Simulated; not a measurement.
trans-Mn(MeOH)2(malonaldehydate)2 (C8H14MnO6). The state is a sextet with charge 0. Geometry r2SCAN-D4/def2-SVP; atoms count from 1.

```
atom   x (Å)   y (Å)   z (Å)
 Mn1   0.059   0.104  -0.211
  O2  -1.640   1.541   0.085
  C3  -1.425   2.739   0.827
  H4  -2.369   1.035   0.471
  H5  -2.268   3.438   0.699
  H6  -0.510   3.191   0.424
  H7  -1.270   2.531   1.900
  O8   1.574  -1.541   0.008
  C9   1.266  -2.857  -0.442
 H10   1.864  -1.563   0.931
 H11   2.181  -3.468  -0.528
 H12   0.808  -2.745  -1.433
 H13   0.545  -3.358   0.225
 O14   1.143   1.775  -0.876
 C15   1.453   2.042  -2.071
 C16   1.152   1.291  -3.222
 C17   0.428   0.085  -3.214
 O18  -0.063  -0.510  -2.215
 H19   2.034   2.978  -2.235
 H20   1.504   1.670  -4.185
 H21   0.269  -0.396  -4.206
 O22  -1.481  -1.222   0.503
 C23  -1.675  -1.604   1.689
 C24  -0.981  -1.198   2.845
 C25   0.080  -0.270   2.856
 O26   0.593   0.321   1.867
 H27  -2.494  -2.344   1.849
 H28  -1.293  -1.624   3.803
 H29   0.513  -0.039   3.857
```

Single mean-field runs in def2-TZVP are fitted with def2-universal-jkfit.

Estimate the Mulliken populations from the PBE0/def2-TZVP orbitals of the program.


```csv
atom,charge (e),spin (α − β),d electrons
Mn1,0.92,4.91,5.31
O2,-0.44,0.00,–
C3,-0.21,0.00,–
H4,0.34,0.00,–
H5,0.13,0.00,–
H6,0.16,0.00,–
H7,0.13,0.00,–
O8,-0.44,0.00,–
C9,-0.21,0.00,–
H10,0.34,0.00,–
H11,0.13,0.00,–
H12,0.16,0.00,–
H13,0.13,0.00,–
O14,-0.48,0.01,–
C15,0.21,0.01,–
C16,-0.30,0.00,–
C17,0.21,0.01,–
O18,-0.48,0.01,–
H19,0.09,0.00,–
H20,0.12,0.00,–
H21,0.09,0.00,–
O22,-0.45,0.00,–
C23,0.13,0.01,–
C24,-0.26,0.00,–
C25,0.13,0.01,–
O26,-0.45,0.00,–
H27,0.10,0.00,–
H28,0.12,0.00,–
H29,0.10,0.00,–
```
Mulliken values depend strongly on the basis.

Where does the spin sit?

Summed by element: Mn 4.91, O 0.01, C 0.05, H 0.03, of 5 unpaired in all. Largest on single atoms: Mn1 4.91, C23 0.01, C25 0.01.

And the Mayer bond orders between heavy atoms (over 0.3)?

Mn1–O14 0.37 (2.10 Å); Mn1–O18 0.36 (2.10 Å); Mn1–O22 0.31 (2.15 Å); Mn1–O26 0.31 (2.16 Å); O2–C3 0.94 (1.43 Å); O8–C9 0.94 (1.42 Å); O14–C15 1.53 (1.26 Å); C15–C16 1.36 (1.41 Å); C16–C17 1.36 (1.41 Å); C17–O18 1.52 (1.26 Å); O22–C23 1.56 (1.26 Å); C23–C24 1.34 (1.41 Å); C24–C25 1.34 (1.41 Å); C25–O26 1.56 (1.26 Å).
